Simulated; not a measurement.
The numbers below are computed, except where a source is named.
All-electron atom: Db+ in [Rn] 5f13 6d3 7s2 (not the ground configuration). Code: a radial shooting solver on a logarithmic mesh with Libxc functionals. Model: Dirac Kohn-Sham, PBE, spin-unpolarised, spherical densities, finite nucleus; open shells fill j = l - 1/2 first; Fermi nuclear charge, rms radius 5.96 fm (estimated from 0.836 A^(1/3) + 0.57 fm).

Unscreened Slater integrals over Kohn-Sham orbitals (hartree). Large and small components are both included. Empty in this configuration: 6d5/2.

F0(6d3/2,6d3/2): 0.42951
F2(6d3/2,6d3/2): 0.22456
F0(6d3/2,7s1/2): 0.35387
G2(6d3/2,7s1/2): 0.12737
F0(6d3/2,5f7/2): 0.54159
F2(6d3/2,5f7/2): 0.16256
G3(6d3/2,5f7/2): 0.058609
G5(6d3/2,5f7/2): 0.045318
F0(6d3/2,5f5/2): 0.54332
F2(6d3/2,5f5/2): 0.15846
G1(6d3/2,5f5/2): 0.066614
G3(6d3/2,5f5/2): 0.054531
F0(6d3/2,6d5/2): 0.41422
F2(6d3/2,6d5/2): 0.21548
G2(6d3/2,6d5/2): 0.21461
G4(6d3/2,6d5/2): 0.14165
F0(7s1/2,7s1/2): 0.31607
F0(7s1/2,5f7/2): 0.40207
G3(7s1/2,5f7/2): 0.018714
F0(7s1/2,5f5/2): 0.40289
G3(7s1/2,5f5/2): 0.017908
F0(7s1/2,6d5/2): 0.34635
G2(7s1/2,6d5/2): 0.13870
F0(5f7/2,5f7/2): 1.0134
F2(5f7/2,5f7/2): 0.50921
F4(5f7/2,5f7/2): 0.33578
F6(5f7/2,5f7/2): 0.24795
F0(5f7/2,5f5/2): 1.0267
F2(5f7/2,5f5/2): 0.51593
F4(5f7/2,5f5/2): 0.34036
G2(5f7/2,5f5/2): 0.51477
G4(5f7/2,5f5/2): 0.33973
G6(5f7/2,5f5/2): 0.25097
F0(5f7/2,6d5/2): 0.50961
F2(5f7/2,6d5/2): 0.14235
F4(5f7/2,6d5/2): 0.069802
G1(5f7/2,6d5/2): 0.057605
G3(5f7/2,6d5/2): 0.047441
G5(5f7/2,6d5/2): 0.036979
F0(5f5/2,5f5/2): 1.0405
F2(5f5/2,5f5/2): 0.52340
F4(5f5/2,5f5/2): 0.34557
F0(5f5/2,6d5/2): 0.51106
F2(5f5/2,6d5/2): 0.13853
F4(5f5/2,6d5/2): 0.066902
G1(5f5/2,6d5/2): 0.052235
G3(5f5/2,6d5/2): 0.044005
G5(5f5/2,6d5/2): 0.034560
F0(6d5/2,6d5/2): 0.40061
F2(6d5/2,6d5/2): 0.20876
F4(6d5/2,6d5/2): 0.13755

The run behind this needed 0.23 s of wall time on one thread (processor not recorded).
